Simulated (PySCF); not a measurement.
PySCF input for phosphoric acid cation (H₃O₄P), SMILES OP(=O)(O)O (connectivity only; charge and spin as stated), charge +1, multiplicity 2, M06-2X/def2-TZVP. Geometry: TPSSh-D3(BJ)/def2-SVP. The spin state was assumed, not searched. Other conformers were not sampled.

```python
import numpy as np
from pyscf import gto, scf, dft, lo
from pyscf.data import radii
from pyscf.prop.polarizability import uks as pol

mol = gto.M(
    atom='''
    O     0.82837418    0.10569669    1.32343119
    P     0.03088359    0.02091900   -0.01252406
    O     1.05789785   -0.28892723   -1.17494600
    O    -0.95392225   -1.20296272   -0.14254713
    O    -0.81305290    1.32758881   -0.11889787
    H     0.59275044    0.77639937    1.99772142
    H    -0.62611372   -2.11879721   -0.01008394
    H    -1.38426538    1.49744864   -0.89609834
    ''',
    basis='def2-TZVP',
    charge=1,
    spin=1,
    max_memory=1600,
    verbose=4,
)
mf = dft.UKS(mol, xc='m06-2x').density_fit(auxbasis='def2-universal-jkfit')
mf.grids.level = 4
mf.conv_tol = 1e-10
mf.max_cycle = 100
mf.kernel()
fine, coarse = mf.grids, dft.Grids(mol).set(level=1).build(with_non0tab=True)
for _ in range(3):  # follow internal instabilities
    mf.grids = coarse
    mo, _, stable, _ = mf.stability(return_status=True, nroots=4)
    mf.grids = fine
    if stable:
        break
    mf.kernel(mf.make_rdm1(mo, mf.mo_occ))
mf.analyze()

# [left out here: the lines that compute and print the populations, bond orders and multipoles]
```

It prints:

```
PySCF version 2.14.0

[INPUT] verbose = 4
[INPUT] num. atoms = 8
[INPUT] num. electrons = 49
[INPUT] charge = 1
[INPUT] spin (= nelec alpha-beta = 2S) = 1
[INPUT] symmetry False subgroup None
[INPUT] Mole.unit = angstrom
[INPUT] Symbol           X                Y                Z      unit          X                Y                Z       unit  Magmom
[INPUT]  1 O      0.828374180000   0.105696690000   1.323431190000 AA    1.565400328861   0.199737796373   2.500922493807 Bohr   0.0
[INPUT]  2 P      0.030883590000   0.020919000000  -0.012524060000 AA    0.058361526843   0.039531180800  -0.023667043368 Bohr   0.0
[INPUT]  3 O      1.057897850000  -0.288927230000  -1.174946000000 AA    1.999137204266  -0.545993334629  -2.220326151153 Bohr   0.0
[INPUT]  4 O     -0.953922250000  -1.202962720000  -0.142547130000 AA   -1.802651796629  -2.273270078862  -0.269375035543 Bohr   0.0
[INPUT]  5 O     -0.813052900000   1.327588810000  -0.118897870000 AA   -1.536447305783   2.508779256937  -0.224684411094 Bohr   0.0
[INPUT]  6 H      0.592750440000   0.776399370000   1.997721420000 AA    1.120135991815   1.467182172585   3.775146356977 Bohr   0.0
[INPUT]  7 H     -0.626113720000  -2.118797210000  -0.010083940000 AA   -1.183183453633  -4.003946440393  -0.019055884857 Bohr   0.0
[INPUT]  8 H     -1.384265380000   1.497448640000  -0.896098340000 AA   -2.615882451917   2.829767815202  -1.693380443277 Bohr   0.0

nuclear repulsion = 277.930919241038
number of shells = 69
number of NR pGTOs = 271
number of NR cGTOs = 179
basis = def2-TZVP
ecp = {}


[settings echo left out]
init E= -645.072801585749
  alpha nocc = 25  HOMO = -0.423981563396854  LUMO = -0.0284886760829153
  beta  nocc = 24  HOMO = -0.442570637744952  LUMO = -0.423981563396855

WARN: HOMO -0.423981563396854 >= LUMO -0.423981563396855

cycle= 1 E= -643.66626963124  delta_E= 1.41  |g|= 0.608  |ddm|= 1.77
  alpha nocc = 25  HOMO = -0.615793995647345  LUMO = -0.190741068676548
  beta  nocc = 24  HOMO = -0.599296451601646  LUMO = -0.387625770383522
  HOMO = -0.599296451602  LUMO = -0.387625770384  gap/eV = 5.75985
cycle= 2 E= -643.671943062059  delta_E= -0.00567  |g|= 0.665  |ddm|= 0.721
  alpha nocc = 25  HOMO = -0.681556897406514  LUMO = -0.175702198003158
  beta  nocc = 24  HOMO = -0.662852083346089  LUMO = -0.423688779997022
  HOMO = -0.662852083346  LUMO = -0.423688779997  gap/eV = 6.50796
cycle= 3 E= -643.819599093192  delta_E= -0.148  |g|= 0.0674  |ddm|= 0.371
  alpha nocc = 25  HOMO = -0.674020644460516  LUMO = -0.168596401105517
  beta  nocc = 24  HOMO = -0.654639424513086  LUMO = -0.397183476218238
  HOMO = -0.654639424513  LUMO = -0.397183476218  gap/eV = 7.00573
cycle= 4 E= -643.823009178203  delta_E= -0.00341  |g|= 0.0518  |ddm|= 0.0635
  alpha nocc = 25  HOMO = -0.675854722323525  LUMO = -0.166291969203909
  beta  nocc = 24  HOMO = -0.659386944249551  LUMO = -0.391350706004346
  HOMO = -0.65938694425  LUMO = -0.391350706004  gap/eV = 7.29364
cycle= 5 E= -643.824613518317  delta_E= -0.0016  |g|= 0.0159  |ddm|= 0.0368
  alpha nocc = 25  HOMO = -0.676618895356487  LUMO = -0.166803579863743
  beta  nocc = 24  HOMO = -0.660940520652389  LUMO = -0.382432531030247
  HOMO = -0.660940520652  LUMO = -0.38243253103  gap/eV = 7.57859
cycle= 6 E= -643.82530221853  delta_E= -0.000689  |g|= 0.00762  |ddm|= 0.0319
  alpha nocc = 25  HOMO = -0.675411177535586  LUMO = -0.166360779076757
  beta  nocc = 24  HOMO = -0.661001705831467  LUMO = -0.380463915556987
  HOMO = -0.661001705831  LUMO = -0.380463915557  gap/eV = 7.63382
cycle= 7 E= -643.825437328698  delta_E= -0.000135  |g|= 0.00373  |ddm|= 0.0156
  alpha nocc = 25  HOMO = -0.675555846756057  LUMO = -0.166583143216526
  beta  nocc = 24  HOMO = -0.661355636402225  LUMO = -0.380403378841123
  HOMO = -0.661355636402  LUMO = -0.380403378841  gap/eV = 7.64510
cycle= 8 E= -643.825458908721  delta_E= -2.16e-05  |g|= 0.00231  |ddm|= 0.00548
  alpha nocc = 25  HOMO = -0.675414134466338  LUMO = -0.166503949710526
  beta  nocc = 24  HOMO = -0.661700880823301  LUMO = -0.380780472908192
  HOMO = -0.661700880823  LUMO = -0.380780472908  gap/eV = 7.64423
cycle= 9 E= -643.825467827827  delta_E= -8.92e-06  |g|= 0.00111  |ddm|= 0.0035
  alpha nocc = 25  HOMO = -0.675281818781547  LUMO = -0.166464187777509
  beta  nocc = 24  HOMO = -0.661587776630499  LUMO = -0.380538976725418
  HOMO = -0.66158777663  LUMO = -0.380538976725  gap/eV = 7.64773
cycle= 10 E= -643.825471706837  delta_E= -3.88e-06  |g|= 0.000772  |ddm|= 0.00205
  alpha nocc = 25  HOMO = -0.675346941234741  LUMO = -0.166477382774738
  beta  nocc = 24  HOMO = -0.661670672066363  LUMO = -0.38052053090852
  HOMO = -0.661670672066  LUMO = -0.380520530909  gap/eV = 7.65049
cycle= 11 E= -643.825475550246  delta_E= -3.84e-06  |g|= 0.000582  |ddm|= 0.00251
  alpha nocc = 25  HOMO = -0.67538428306874  LUMO = -0.166474880363578
  beta  nocc = 24  HOMO = -0.661692644785352  LUMO = -0.380511419220397
  HOMO = -0.661692644785  LUMO = -0.38051141922  gap/eV = 7.65133
[...]
pop of  1 P 1s        0.99991 | 0.99991
pop of  1 P 2s        0.99051 | 0.99076
pop of  1 P 3s        0.44895 | 0.45588
pop of  1 P 4s        0.00780 | 0.00798
pop of  1 P 5s        0.00034 | 0.00034
pop of  1 P 2px       0.99997 | 0.99997
pop of  1 P 2py       0.99997 | 0.99997
pop of  1 P 2pz       0.99997 | 0.99997
pop of  1 P 3px       0.30846 | 0.31463
pop of  1 P 3py       0.31388 | 0.32176
pop of  1 P 3pz       0.31562 | 0.32627
pop of  1 P 4px       0.00802 | 0.00835
pop of  1 P 4py       0.00616 | 0.00595
pop of  1 P 4pz       0.00716 | 0.00752
pop of  1 P 5px       0.00304 | 0.00301
pop of  1 P 5py       0.00265 | 0.00264
pop of  1 P 5pz       0.00268 | 0.00274
pop of  1 P 6px       0.00042 | 0.00036
pop of  1 P 6py       0.00045 | 0.00041
pop of  1 P 6pz       0.00038 | 0.00036
pop of  1 P 3dxy      0.01037 | 0.01059
pop of  1 P 3dyz      0.01406 | 0.01459
pop of  1 P 3dz^2     0.01257 | 0.01298
pop of  1 P 3dxz      0.00960 | 0.01018
pop of  1 P 3dx2-y2    0.01208 | 0.01255
pop of  1 P 4dxy      0.00401 | 0.00377
pop of  1 P 4dyz      0.00187 | 0.00163
pop of  1 P 4dz^2     0.00313 | 0.00290
pop of  1 P 4dxz      0.00375 | 0.00386
pop of  1 P 4dx2-y2    0.00236 | 0.00228
pop of  1 P 4f-3      0.00120 | 0.00114
pop of  1 P 4f-2      0.00148 | 0.00117
pop of  1 P 4f-1      0.00042 | 0.00041
pop of  1 P 4f+0      0.00145 | 0.00124
pop of  1 P 4f+1      0.00089 | 0.00088
pop of  1 P 4f+2      0.00021 | 0.00010
pop of  1 P 4f+3      0.00060 | 0.00055
pop of  2 O 1s        0.99999 | 0.99999
pop of  2 O 2s        0.91561 | 0.90871
pop of  2 O 3s        0.00191 | 0.00234
pop of  2 O 4s        0.00057 | 0.00076
pop of  2 O 5s        0.00005 | 0.00005
pop of  2 O 2px       0.89052 | 0.50203
pop of  2 O 2py       0.93791 | 0.47037
pop of  2 O 2pz       0.86352 | 0.78527
pop of  2 O 3px       0.00155 | 0.00094
pop of  2 O 3py       0.00147 | 0.00112
pop of  2 O 3pz       0.00129 | 0.00094
pop of  2 O 4px       0.00066 | 0.00068
pop of  2 O 4py       0.00024 | 0.00025
pop of  2 O 4pz       0.00083 | 0.00096
pop of  2 O 3dxy      0.00170 | 0.00154
pop of  2 O 3dyz      0.00200 | 0.00114
pop of  2 O 3dz^2     0.00292 | 0.00263
pop of  2 O 3dxz      0.00423 | 0.00401
pop of  2 O 3dx2-y2    0.00162 | 0.00081
pop of  2 O 4dxy      0.00023 | 0.00022
pop of  2 O 4dyz      0.00025 | 0.00018
pop of  2 O 4dz^2     0.00038 | 0.00036
pop of  2 O 4dxz      0.00048 | 0.00047
pop of  2 O 4dx2-y2    0.00021 | 0.00013
pop of  2 O 4f-3      0.00003 | 0.00003
pop of  2 O 4f-2      0.00011 | 0.00012
pop of  2 O 4f-1      0.00005 | 0.00003
pop of  2 O 4f+0      0.00007 | 0.00008
pop of  2 O 4f+1      0.00016 | 0.00018
pop of  2 O 4f+2      0.00013 | 0.00008
pop of  2 O 4f+3      0.00002 | 0.00002
pop of  3 O 1s        0.99999 | 0.99999
pop of  3 O 2s        0.81481 | 0.81382
pop of  3 O 3s        0.00154 | 0.00160
pop of  3 O 4s        0.00069 | 0.00067
pop of  3 O 5s        0.00006 | 0.00006
pop of  3 O 2px       0.87738 | 0.84214
pop of  3 O 2py       0.70563 | 0.70220
pop of  3 O 2pz       0.93613 | 0.90054
pop of  3 O 3px       0.00093 | 0.00111
pop of  3 O 3py       0.00289 | 0.00289
pop of  3 O 3pz       0.00163 | 0.00198
pop of  3 O 4px       0.00099 | 0.00098
pop of  3 O 4py       0.00120 | 0.00118
pop of  3 O 4pz       0.00046 | 0.00051
pop of  3 O 3dxy      0.00376 | 0.00373
pop of  3 O 3dyz      0.00047 | 0.00050
pop of  3 O 3dz^2     0.00187 | 0.00179
pop of  3 O 3dxz      0.00200 | 0.00215
pop of  3 O 3dx2-y2    0.00155 | 0.00167
pop of  3 O 4dxy      0.00032 | 0.00032
pop of  3 O 4dyz      0.00011 | 0.00012
pop of  3 O 4dz^2     0.00022 | 0.00022
pop of  3 O 4dxz      0.00024 | 0.00026
pop of  3 O 4dx2-y2    0.00022 | 0.00023
pop of  3 O 4f-3      0.00018 | 0.00018
pop of  3 O 4f-2      0.00005 | 0.00005
pop of  3 O 4f-1      0.00020 | 0.00020
pop of  3 O 4f+0      0.00015 | 0.00016
pop of  3 O 4f+1      0.00010 | 0.00010
pop of  3 O 4f+2      0.00005 | 0.00005
pop of  3 O 4f+3      0.00024 | 0.00023
pop of  4 O 1s        0.99999 | 0.99999
pop of  4 O 2s        0.80795 | 0.80836
pop of  4 O 3s        0.00142 | 0.00150
pop of  4 O 4s        0.00073 | 0.00076
pop of  4 O 5s        0.00006 | 0.00006
pop of  4 O 2px       0.83141 | 0.82931
pop of  4 O 2py       0.82581 | 0.82651
pop of  4 O 2pz       0.83759 | 0.83865
pop of  4 O 3px       0.00210 | 0.00217
pop of  4 O 3py       0.00166 | 0.00171
pop of  4 O 3pz       0.00160 | 0.00168
pop of  4 O 4px       0.00081 | 0.00084
pop of  4 O 4py       0.00127 | 0.00134
pop of  4 O 4pz       0.00060 | 0.00060
pop of  4 O 3dxy      0.00273 | 0.00273
pop of  4 O 3dyz      0.00158 | 0.00158
pop of  4 O 3dz^2     0.00187 | 0.00187
pop of  4 O 3dxz      0.00147 | 0.00148
pop of  4 O 3dx2-y2    0.00218 | 0.00221
pop of  4 O 4dxy      0.00034 | 0.00034
pop of  4 O 4dyz      0.00021 | 0.00022
pop of  4 O 4dz^2     0.00014 | 0.00014
pop of  4 O 4dxz      0.00012 | 0.00013
pop of  4 O 4dx2-y2    0.00030 | 0.00031
pop of  4 O 4f-3      0.00017 | 0.00017
pop of  4 O 4f-2      0.00017 | 0.00017
pop of  4 O 4f-1      0.00008 | 0.00008
pop of  4 O 4f+0      0.00003 | 0.00003
pop of  4 O 4f+1      0.00024 | 0.00024
pop of  4 O 4f+2      0.00009 | 0.00009
pop of  4 O 4f+3      0.00024 | 0.00024
pop of  5 H 1s        0.27702 | 0.27782
pop of  5 H 2s        0.00465 | 0.00466
pop of  5 H 3s        0.00337 | 0.00336
pop of  5 H 2px       0.00050 | 0.00050
pop of  5 H 2py       0.00045 | 0.00044
pop of  5 H 2pz       0.00047 | 0.00047
pop of  6 H 1s        0.27805 | 0.28046
pop of  6 H 2s        0.00471 | 0.00471
pop of  6 H 3s        0.00332 | 0.00331
pop of  6 H 2px       0.00048 | 0.00048
pop of  6 H 2py       0.00049 | 0.00049
pop of  6 H 2pz       0.00047 | 0.00044
pop of  7 H 1s        0.27841 | 0.27843
pop of  7 H 2s        0.00465 | 0.00467
pop of  7 H 3s        0.00335 | 0.00336
pop of  7 H 2px       0.00046 | 0.00046
pop of  7 H 2py       0.00050 | 0.00050
pop of  7 H 2pz       0.00041 | 0.00041
In total            25.00000 | 24.00000
 [note: PySCF takes these on meta-Lowdin orbitals]
 ** Mulliken atomic charges   ( Nelec_alpha | Nelec_beta ) **
charge of  0O =     -0.64202  (     4.33016      4.31186 )
charge of  1P =      1.97403  (     6.49639      6.52959 )
charge of  2O =     -0.31714  (     4.63069      3.68644 )
charge of  3O =     -0.63768  (     4.35605      4.28163 )
charge of  4O =     -0.65046  (     4.32495      4.32551 )
charge of  5H =      0.42630  (     0.28646      0.28724 )
charge of  6H =      0.42259  (     0.28751      0.28990 )
charge of  7H =      0.42438  (     0.28779      0.28783 )

WARN: System has nonzero charge 1; the dipole moment is origin-dependent.
Location of origin: [0. 0. 0.]

Dipole moment(X, Y, Z, Debye): -1.40126,  0.17023,  0.76965
Mulliken charges [-0.4101  1.082  -0.1028 -0.4085 -0.4264  0.4224  0.4213  0.4221] spin [ 2.130e-02 -2.980e-02  9.301e-01  7.790e-02  2.200e-03 -5.000e-04
 -1.100e-03 -1.000e-04]
lowdin charges [-0.0224  0.246   0.1078 -0.0267 -0.0322  0.2439  0.2414  0.2422] spin [ 1.810e-02  2.930e-02  8.773e-01  7.480e-02  2.000e-04  1.000e-04
  5.000e-04 -2.000e-04]
meta_lowdin charges [-0.642   1.974  -0.3171 -0.6377 -0.6505  0.4263  0.4226  0.4244] spin [ 1.830e-02 -3.320e-02  9.442e-01  7.440e-02 -6.000e-04 -8.000e-04
 -2.400e-03 -0.000e+00]
bond order O1-P2: Mayer 1.386, Wiberg (Lowdin) 1.779
bond order P2-O3: Mayer 1.294, Wiberg (Lowdin) 1.761
bond order P2-O4: Mayer 1.344, Wiberg (Lowdin) 1.729
bond order O3-O4: Mayer 0.068, Wiberg (Lowdin) 0.141
bond order P2-O5: Mayer 1.376, Wiberg (Lowdin) 1.774
bond order O1-H6: Mayer 0.794, Wiberg (Lowdin) 0.961
bond order O4-H7: Mayer 0.795, Wiberg (Lowdin) 0.966
bond order O5-H8: Mayer 0.794, Wiberg (Lowdin) 0.964
dipole / D [-1.4013  0.1702  0.7697] traceless quadrupole (Buckingham) / D A [[-7.3511 -0.9488  5.2619]
 [-0.9488  6.4157  0.2617]
 [ 5.2619  0.2617  0.9354]]
ESP charges [-0.479   1.0334 -0.0917 -0.5042 -0.4975  0.5164  0.5116  0.5111]
Isotropic polarizability 31.2368810071
Polarizability anisotropy 0.460779001679
 [note: PySCF forms this from the diagonal elements only; the off-diagonal ones (up to 0.53 bohr^3 here) are left out, so the true, rotation-invariant anisotropy is larger]
```

The run converged.

Cost: around 12 core-minutes (rough).
